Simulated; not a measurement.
Two structures of CH$_{7}$GaO$_{2}$, singlet, reached by relaxing down either side of one saddle point (PBE0-D4/def2-TZVP). Energies are electronic, without zero-point energy. Computed with an electronic-structure code (basis: def2-TZVPP and def2-QZVPP); correlated methods freeze the cores. Filled d shells of the heavier atoms are correlated. The def2 sets are not built for correlating such inner shells, so the correlated values are less sure here. Extrapolation: Hartree–Fock as exp(−7.88 √X), correlation as X^−2.97. First:

| atom | x (Å) | y (Å) | z (Å) |
| --- | --- | --- | --- |
| Ga1 | -0.7919 | -0.6447 | -1.1079 |
| O2 | 0.3190 | -1.9960 | -0.5227 |
| H3 | -0.6330 | -0.2379 | -2.6127 |
| H4 | -2.0541 | -0.4376 | -0.2018 |
| H5 | 1.0635 | -0.3097 | 0.2031 |
| O6 | 0.6169 | 0.5293 | -0.0234 |
| C7 | 0.2478 | 1.2412 | 1.1543 |
| H8 | 0.7816 | -2.4573 | -1.2234 |
| H9 | -0.4081 | 0.6424 | 1.7910 |
| H10 | 1.1421 | 1.5341 | 1.7076 |
| H11 | -0.2838 | 2.1361 | 0.8360 |

Second:

Ga1  (-0.834, -0.326, -0.957)
O2  (0.507, -1.940, -0.514)
H3  (-0.657, -0.248, -2.511)
H4  (-2.142, -0.594, -0.142)
H5  (1.040, -1.246, -0.066)
O6  (0.478, 0.556, 0.000)
C7  (0.198, 1.342, 1.124)
H8  (1.016, -2.252, -1.269)
H9  (-0.628, 0.942, 1.729)
H10  (1.085, 1.396, 1.765)
H11  (-0.065, 2.370, 0.842)
(Å)

(1) Which bonds change from the first to the second?

(2) Give the saddle point's structure and its height above each. (Judge from chemistry; the value comes from the calculation.)

No T1 diagnostic of these runs exceeds 0.013.

Answers

(1) GaH₃O ([OH][GaH2]) + CH₄O ([CH3][OH]) → CH₅GaO ([CH3][O][GaH2]) + H₂O (still joined by a long Ga–O bond); bonds formed: O2–H5; dative contacts that become bonds: Ga1–O6; bonds broken: H5–O6; bonds weakened to dative contacts: Ga1–O2.

(2) The calculation gives: 0.377 eV above the first and 0.235 eV above the second (CCSD(T) at an estimated basis limit (MP2 extrapolated from triple and quadruple zeta, plus CCSD(T) − MP2 in triple zeta)).
Ga1  (-0.867, -0.452, -1.092)
O2  (0.435, -1.774, -0.368)
H3  (-0.650, -0.295, -2.630)
H4  (-2.184, -0.496, -0.257)
H5  (0.813, -0.696, -0.018)
O6  (0.520, 0.508, -0.084)
C7  (0.272, 1.201, 1.118)
H8  (1.027, -2.191, -0.998)
H9  (-0.422, 0.659, 1.773)
H10  (1.212, 1.353, 1.655)
H11  (-0.158, 2.182, 0.900)
(Å)

Labels in which every atom is bracketed show which atoms are joined, not bond orders.

For scale, one of the runs: CCSD(T)/def2-TZVPP, 239 basis functions, launched by `dft run in.yaml --threads 8 --pin off --events-out ev --progress --plain --max-ram 19148MiB`. Hardware: 8 CPU threads of an Intel Xeon Platinum 8488C, shared host. Wall time 58 s; peak host memory 4.8 GiB.
